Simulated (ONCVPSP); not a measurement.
## tellurium (Te): ONCV pseudisation with LDA (Perdew-Wang 92), fully relativistic reference atom.

Input for ONCVPSP 4.0.1:

```
# ATOM AND REFERENCE CONFIGURATION
# atsym  z   nc   nv     iexc    psfile
  Te 52.00    9    2  -001012      upf
#
#   n    l    f
    1    0    2.00
    2    0    2.00
    2    1    6.00
    3    0    2.00
    3    1    6.00
    3    2   10.00
    4    0    2.00
    4    1    6.00
    4    2   10.00
    5    0    1.00
    5    1    5.00
#
# PSEUDOPOTENTIAL AND OPTIMIZATION
# lmax
    1
#
#   l,   rc,      ep,       ncon, nbas, qcut
    0    1.50    0.00    4    7    3.90
    1    2.15    0.00    4    7    3.90
#
# LOCAL POTENTIAL
# lloc, lpopt,  rc(5),   dvloc0
    0    5    1.50    0.00
#
# VANDERBILT-KLEINMAN-BYLANDER PROJECTORs
# l, nproj, debl
    0    0    1.60
    1    2    3.90
#
# MODEL CORE CHARGE
# icmod, fcfact, rcfact
    1    0.70    0.00
#
# LOG DERIVATIVE ANALYSIS
# epsh1, epsh2, depsh
   -2.00    5.00    0.02
#
# OUTPUT GRID
# rlmax, drl
    6.00    0.01
#
# TEST CONFIGURATIONS
# ncnf
    4
# nvcnf
#   n    l    f
    2
    5    0    2.00
    5    1    4.00
#
    2
    5    0    2.00
    5    1    3.00
#
    2
    5    0    2.00
    5    1    2.00
#
    2
    5    0    2.00
    5    1    1.00
#
```

Command:

```bash
oncvpspr.x < Te.dat > Te.out
```

Output (shortened: citation, most of the input echo, consistency checks and plot data are left out):

```
ONCVPSP  (Optimized Norm-Conservinng Vanderbilt PSeudopotential)
relativistic version 4.0.1

#   n    l    f        energy (Ha)
    1    0    2.00    -1.1602663D+03
    2    0    2.00    -1.7794807D+02
    2    1    6.00    -1.5673900D+02    -1.6681231D+02
    3    0    2.00    -3.5436351D+01
    3    1    6.00    -2.8973588D+01    -3.0850407D+01
    3    2   10.00    -2.0460438D+01    -2.0853340D+01
    4    0    2.00    -6.0721767D+00
    4    1    6.00    -4.1334120D+00    -4.4938004D+00
    4    2   10.00    -1.5576967D+00    -1.6121093D+00
    5    0    1.00    -5.9156066D-01
    5    1    5.00    -2.3461404D-01    -2.6638356D-01

Reference configufation results
  iterations    24
  all-electron total energy (Ha)   -6.79082368D+03

Begin loop to  construct optimized pseudo wave functions
and semi-local pseudopoentials for all angular momenta

Calculating optimized projector #   1

 for l=   0

    Fraction of norm inside rc  0.202073
    Optimizing pswf for qcut=   3.91 a_B^-1,  ecut=   7.63 Ha
    Residual kinetic energy error=  1.05D-02 Ha

    Energy error per electron        Cutoff
         Ha          eV             Ha
         0.01000     0.27211        9.31
         0.00100     0.02721       49.97
         0.00010     0.00272       60.45
         0.00001     0.00027      104.18

   Wellstate for l =  1  n =  8 kap= -2
     eigenvalue =   3.6654
     asymptotic potential =   4.1654
     half-point radius =  4.2154

Calculating optimized projector #   1

 for l=   1

    Fraction of norm inside rc  0.347148
    Optimizing pswf for qcut=   3.89 a_B^-1,  ecut=   7.58 Ha
    Residual kinetic energy error=  6.43D-04 Ha

    Energy error per electron        Cutoff
         Ha          eV             Ha
         0.01000     0.27211        3.26
         0.00100     0.02721        7.04
         0.00010     0.00272       21.76
         0.00001     0.00027       29.85

Calculating optimized projector #   2

 for l=   1

    Fraction of norm inside rc  0.104411
    Optimizing pswf for qcut=   3.89 a_B^-1,  ecut=   7.58 Ha
    Residual kinetic energy error=  3.71D-02 Ha

    Energy error per electron        Cutoff
         Ha          eV             Ha
         0.01000     0.27211        9.16
         0.00100     0.02721       23.65
         0.00010     0.00272       37.33
         0.00001     0.00027       42.67

   Wellstate for l =  1  n =  8 kap=  1
     eigenvalue =   3.6336

Calculating optimized projector #   1

 for l=   1

    Fraction of norm inside rc  0.395973
    Optimizing pswf for qcut=   3.89 a_B^-1,  ecut=   7.58 Ha
    Residual kinetic energy error=  9.11D-04 Ha

    Energy error per electron        Cutoff
         Ha          eV             Ha
         0.01000     0.27211        3.00
         0.00100     0.02721        7.47
         0.00010     0.00272       25.13
         0.00001     0.00027       31.39

Calculating optimized projector #   2

 for l=   1

    Fraction of norm inside rc  0.110049
    Optimizing pswf for qcut=   3.89 a_B^-1,  ecut=   7.58 Ha
    Residual kinetic energy error=  3.94D-02 Ha

    Energy error per electron        Cutoff
         Ha          eV             Ha
         0.01000     0.27211        9.37
         0.00100     0.02721       29.96
         0.00010     0.00272       39.72
         0.00001     0.00027       44.84

Construct Vanderbilt / Kleinmman-Bylander projectors

B matrix Hermiticity error, ll=  1  kap= -2
   1   2    2.0658D-04

  Orthonormal projector coefficients  3.9664E+00  1.8302E+00

B matrix Hermiticity error, ll=  1  kap=  1
   1   2    2.1726D-04

  Orthonormal projector coefficients  1.7529E+01  2.5858E+00

 Orthonormal scalar projector coefficients, l =  1
  8.2525E+00  2.2134E+00  9.6849E-02  6.4101E-03

 Orthonormal spin-orbit projector coefficients, l =  1
 -9.4073E+00 -4.0474E-01  2.1017E-01  5.6683E-02

Model core correction analysis
  based on d2Exc/dn_idn_j

d2excae - all-electron derivatives

   -1.299881D-02   -8.059703D-03
   -8.059912D-03   -5.271631D-03

d2excps - pseudofunction derivatives with no core correction

   -2.824143D-02   -1.631874D-02
   -1.632186D-02   -9.938860D-03

rms 2nd derivative error    9.881697E-03

Polynomial model core charge

d2excps - pseudofunction derivatives with core correction

   -1.570358D-02   -9.981484D-03
   -9.981928D-03   -6.593305D-03

rms 2nd derivative error    2.027928E-03

Pseudoatom total energy   -7.914156

Diagnostic tests using Vanderbilt-Kleinman-Bylander pseudopotentials
  relativistic with J = L +/- 1/2 projectors

   l  kap   rcore       rmatch      e in        delta e    norm test   slope test

   0  -1   1.5008252   1.5463935  -0.5915607   0.0000005   1.0000047   0.9999972

   1  -2   2.1617573   2.2273930  -0.2346140  -0.0000016   1.0000292   1.0001044
   1   1   2.1617573   2.2273930  -0.2663836   0.0000019   1.0000405   1.0000395
   1  -2   2.1617573   2.2273930   3.6653860   0.0000808   1.0002564   1.0002564
   1   1   2.1617573   2.2273930   3.6390657   0.0000866   1.0003186   1.0003186

Diagnostic tests using Vanderbilt-Kleinman-Bylander pseudopotentials
  relativistic with scalar and spin-orbit non-local projectors

   l  kap   rcore       rmatch      e in        delta e    norm test   slope test

   0  -1   1.5008252   1.5463935  -0.5915607   0.0000005   1.0000047   0.9999972

   1  -2   2.1617573   2.2273930  -0.2346140  -0.0007223   0.9993226   0.9636297
   1   1   2.1617573   2.2273930  -0.2663836  -0.0008033   0.9994750   0.9852156
   1  -2   2.1617573   2.2273930   3.6653860   0.0000312   1.0003660   1.0003660
   1   1   2.1617573   2.2273930   3.6390657  -0.0000372   1.0004808   1.0004808

Ghost test for J = L + 1/2

 Testing for bound ghosts
   n   l    E NL Schr. Eq   E Basis Diag.   E Cutoff

   2   1       -0.234616       -0.230151     47.30

 Testing for highly-localized positive-energy ghosts
       l    <radius>/rc     E Basis Diag.   E Cutoff

Ghost test for J = L - 1/2

 Testing for bound ghosts
   n   l    E NL Schr. Eq   E Basis Diag.   E Cutoff

   2   1       -0.266382       -0.262844     47.30

 Testing for highly-localized positive-energy ghosts
       l    <radius>/rc     E Basis Diag.   E Cutoff

       1        0.862996       45.567037     47.30  WARNING - GHOST(+)

Test configuration 0

   n   l kap    f        eae           eps        diff
   1   0  -1  2.0000-1160.26632915
   2   0  -1  2.0000 -177.94807393
   2   1  -2  4.0000 -156.73899860
   2   1   1  2.0000 -166.81230728
   3   0  -1  2.0000  -35.43635055
   3   1  -2  4.0000  -28.97358785
   3   1   1  2.0000  -30.85040677
   3   2  -3  6.0000  -20.46043837
   3   2   2  4.0000  -20.85334030
   4   0  -1  2.0000   -6.07217670
   4   1  -2  4.0000   -4.13341202
   4   1   1  2.0000   -4.49380039
   4   2  -3  6.0000   -1.55769667
   4   2   2  4.0000   -1.61210929
   5   0  -1  1.0000   -0.59156066   -0.59156018    4.81E-07
   5   1  -2  3.3333   -0.23461404   -0.23461565   -1.61E-06
   5   1   1  1.6667   -0.26638356   -0.26638164    1.93E-06

    Total energies and differences
      AE_ref= -6.79082368E+03  AE_tst= -6.79082368E+03  dif=  0.00E+00
      PS_ref= -7.91415572E+00  PS_tst= -7.91415572E+00  dif=  1.78E-15
      PSP excitation error= -1.78E-15

Test configuration 1

   n   l kap    f        eae           eps        diff
   1   0  -1  2.0000-1160.21410777
   2   0  -1  2.0000 -177.89676221
   2   1  -2  4.0000 -156.68790548
   2   1   1  2.0000 -166.76123313
   3   0  -1  2.0000  -35.38437964
   3   1  -2  4.0000  -28.92167015
   3   1   1  2.0000  -30.79848845
   3   2  -3  6.0000  -20.40858101
   3   2   2  4.0000  -20.80148828
   4   0  -1  2.0000   -6.02110692
   4   1  -2  4.0000   -4.08280209
   4   1   1  2.0000   -4.44301113
   4   2  -3  6.0000   -1.50901532
   4   2   2  4.0000   -1.56327062
   5   0  -1  2.0000   -0.56376924   -0.56298644    7.83E-04
   5   1  -2  2.6667   -0.21525234   -0.21518476    6.76E-05
   5   1   1  1.3333   -0.24541766   -0.24519330    2.24E-04

    Total energies and differences
      AE_ref= -6.79082368E+03  AE_tst= -6.79116614E+03  dif= -3.42E-01
      PS_ref= -7.91415572E+00  PS_tst= -8.25627155E+00  dif= -3.42E-01
      PSP excitation error= -3.39E-04

Test configuration 2

   n   l kap    f        eae           eps        diff
   1   0  -1  2.0000-1160.55199258
   2   0  -1  2.0000 -178.23287824
   2   1  -2  4.0000 -157.02422132
   2   1   1  2.0000 -167.09762978
   3   0  -1  2.0000  -35.71981135
   3   1  -2  4.0000  -29.25711089
   3   1   1  2.0000  -31.13396657
   3   2  -3  6.0000  -20.74400971
   3   2   2  4.0000  -21.13692722
   4   0  -1  2.0000   -6.35514569
   4   1  -2  4.0000   -4.41658372
   4   1   1  2.0000   -4.77690723
   4   2  -3  6.0000   -1.84161761
   4   2   2  4.0000   -1.89598084
   5   0  -1  2.0000   -0.87152213   -0.87096560    5.57E-04
   5   1  -2  2.0000   -0.49946070   -0.49942247    3.82E-05
   5   1   1  1.0000   -0.53469480   -0.53453618    1.59E-04

    Total energies and differences
      AE_ref= -6.79082368E+03  AE_tst= -6.79080115E+03  dif=  2.25E-02
      PS_ref= -7.91415572E+00  PS_tst= -7.89140809E+00  dif=  2.27E-02
      PSP excitation error= -2.12E-04

Test configuration 3

   n   l kap    f        eae           eps        diff
   1   0  -1  2.0000-1160.94243326
   2   0  -1  2.0000 -178.61999780
   2   1  -2  4.0000 -157.41170161
   2   1   1  2.0000 -167.48525994
   3   0  -1  2.0000  -36.10554790
   3   1  -2  4.0000  -29.64285946
   3   1   1  2.0000  -31.51979263
   3   2  -3  6.0000  -21.12975594
   3   2   2  4.0000  -21.52269488
   4   0  -1  2.0000   -6.73791864
   4   1  -2  4.0000   -4.79879779
   4   1   1  2.0000   -5.15936751
   4   2  -3  6.0000   -2.22159129
   4   2   2  4.0000   -2.27615252
   5   0  -1  2.0000   -1.21466383   -1.21506898   -4.05E-04
   5   1  -2  1.3333   -0.81733131   -0.81780111   -4.70E-04
   5   1   1  0.6667   -0.85792537   -0.85837866   -4.53E-04

    Total energies and differences
      AE_ref= -6.79082368E+03  AE_tst= -6.79013254E+03  dif=  6.91E-01
      PS_ref= -7.91415572E+00  PS_tst= -7.22266724E+00  dif=  6.91E-01
      PSP excitation error= -3.49E-04

Test configuration 4

   n   l kap    f        eae           eps        diff
   1   0  -1  2.0000-1161.37712913
   2   0  -1  2.0000 -179.04963554
   2   1  -2  4.0000 -157.84187860
   2   1   1  2.0000 -167.91566403
   3   0  -1  2.0000  -36.53298023
   3   1  -2  4.0000  -30.07030626
   3   1   1  2.0000  -31.94736411
   3   2  -3  6.0000  -21.55721822
   3   2   2  4.0000  -21.95019184
   4   0  -1  2.0000   -7.16053433
   4   1  -2  4.0000   -5.22049268
   4   1   1  2.0000   -5.58146600
   4   2  -3  6.0000   -2.63986522
   4   2   2  4.0000   -2.69472203
   5   0  -1  2.0000   -1.58469061   -1.58723467   -2.54E-03
   5   1  -2  0.6667   -1.16090406   -1.16274257   -1.84E-03
   5   1   1  0.3333   -1.20718082   -1.20918912   -2.01E-03

    Total energies and differences
      AE_ref= -6.79082368E+03  AE_tst= -6.78913083E+03  dif=  1.69E+00
      PS_ref= -7.91415572E+00  PS_tst= -6.21987321E+00  dif=  1.69E+00
      PSP excitation error= -1.43E-03
```

The run took about 3.4 s on one core of a shared server CPU.
